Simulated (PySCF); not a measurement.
## Worked example: entropy of an ideal gas

C₄H₄BN, SMILES C#CB1CN=C1.

The structure is a stationary point at PBE-D3(BJ)/def2-SVP. The structure was generated by enumeration, and PubChem lists no compound with its InChIKey, so it may never have been made.

PySCF 2.14.0 with PBE-D3(BJ)/def2-SVP gives the harmonic wavenumbers 133, 154, 280, 446, 481, 595, 644, 722, 734, 774, 883, 903, 993, 1052, 1112, 1163, 1304, 1392, 1496, 2099, 3022, 3097, 3101, 3393 cm⁻¹ and the rotational temperatures 0.5275, 0.1136, 0.0991 K. The molar mass is 76.89 g/mol, the symmetry number 1, the spin multiplicity 1.

Question: Work out the entropy at 298.15 K and 1 atm in the rigid-rotor, harmonic-oscillator model.

Answer: 
Translation (Sackur–Tetrode at 1 atm): S = R[1.5 ln M + 2.5 ln T − 1.16487] = 162.9 J/(mol K).
Rotation: q = (√π/σ) T^1.5/√(θA θB θC) = 118000, S = R[ln q + 3/2] = 109.6 J/(mol K).
Vibration: with u = 1.4388 ν/T, each mode gives R[u/(e^u − 1) − ln(1 − e^−u)]:
| ν (cm⁻¹) | modes | u | S (J/(mol K)) |
|---|---|---|---|
| 133 | 1 | 0.64 | 12.14 |
| 154 | 1 | 0.74 | 10.97 |
| 280 | 1 | 1.35 | 6.42 |
| 446 | 1 | 2.15 | 3.38 |
| 481 | 1 | 2.32 | 2.96 |
| 595 | 1 | 2.87 | 1.92 |
| 644 | 1 | 3.11 | 1.59 |
| 722 | 1 | 3.48 | 1.18 |
| 734 | 1 | 3.54 | 1.12 |
| 774 | 1 | 3.74 | 0.96 |
| 883 | 1 | 4.26 | 0.63 |
| 903 | 1 | 4.36 | 0.58 |
| 993 | 1 | 4.79 | 0.40 |
| 1052 | 1 | 5.08 | 0.32 |
| 1112 | 1 | 5.37 | 0.25 |
| 1163 | 1 | 5.61 | 0.20 |
| 1304 | 1 | 6.29 | 0.11 |
| 1392 | 1 | 6.72 | 0.08 |
| 1496 | 1 | 7.22 | 0.05 |
The stiffer modes add less than 0.005 each. Sum 45.3 J/(mol K).
Spin: R ln 1 = 0.0 J/(mol K).
Total 317.8 J/(mol K); the program's own thermochemistry gives 317.7. Translation makes up 51 % and vibration 14 %. Anharmonicity, hindered rotation and orbital degeneracy are left out.
